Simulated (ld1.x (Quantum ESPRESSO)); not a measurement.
tantalum (Ta): PAW pseudisation with BP86, fully relativistic reference atom.

* Element: Ta (Z = 73)
* Generator: ld1.x (Quantum ESPRESSO) 7.5
* Type: PAW
* Functional: BP86
* Relativity: fully relativistic
* Frozen core: [Kr] 4d10
* Valence charge: 27
* Reference configuration: 4f14 5s2 5p6 5d3 6s1 6p0 (charge +1)
* Partial waves: 5s (bound): rcut 1.55, rcutus 1.85 bohr; 6s (bound): rcut 1.55, rcutus 1.85 bohr; 5p (bound): rcut 1.95, rcutus 2.30 bohr; 6p (bound, empty): rcut 1.95, rcutus 2.30 bohr; 5d (bound): rcut 2.15, rcutus 2.30 bohr; 5d channel at 0.65 Ry: rcut 2.15, rcutus 2.30 bohr; 4f (bound): rcut 1.05, rcutus 1.15 bohr; 4f channel at 1.25 Ry: rcut 1.05, rcutus 1.15 bohr
* Local potential: all-electron potential smoothed inside 0.90 bohr (lloc = -1)
* Core correction: Bessel-smoothed model core inside 0.60 bohr
* Augmentation charge: PSQ, inside the norm-conserving radii

Open shells are filled in proportion to 2j + 1 (rel_dist='average').

Q: Does this generation succeed?

A: No. ld1.x (Quantum ESPRESSO) 7.5 stopped with "compute_chi: n is too large": near the origin the numerical χ = (ε − T − V_loc)φ did not join its small-r series within 0.05 bohr.

Timing: the run behind this lasted 0.22 s of wall time on one thread (processor not recorded).
